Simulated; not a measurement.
Values are calculated unless marked as measured or tabulated.
Isoelectronic series with 26 electrons, each ion in its NIST ground configuration. Code: a radial shooting solver on a logarithmic mesh with Libxc functionals. Model: scalar-relativistic Kohn-Sham, LDA (Slater exchange, Perdew-Wang correlation), spin-polarised, spherical densities, finite nucleus; open shells are filled with parallel spins first (spin-orbit coupling, left out, can overturn this in heavy ions); Fermi nuclear charge, rms radius of each element as measured or else 0.836 A^(1/3) + 0.57 fm. Total energies (hartree) and mean radii <r> (bohr):

Rn60+: configuration [Ar] 3d8; E (hartree) -20277.7853; 3d down 0.1437; 3d up 0.1436
Pu68+: configuration [Ar] 3d8; E (hartree) -24987.8552; 3d down 0.1286; 3d up 0.1285
No76+: configuration [Ar] 3d8; E (hartree) -30399.9922; 3d down 0.1163; 3d up 0.1162
Ds84+: configuration [Ar] 3d8; E (hartree) -36637.3619; 3d down 0.1059; 3d up 0.1059

Timing: 4 timed runs behind this took 0.17 to 0.18 s of wall time each, on one thread (processor not recorded).
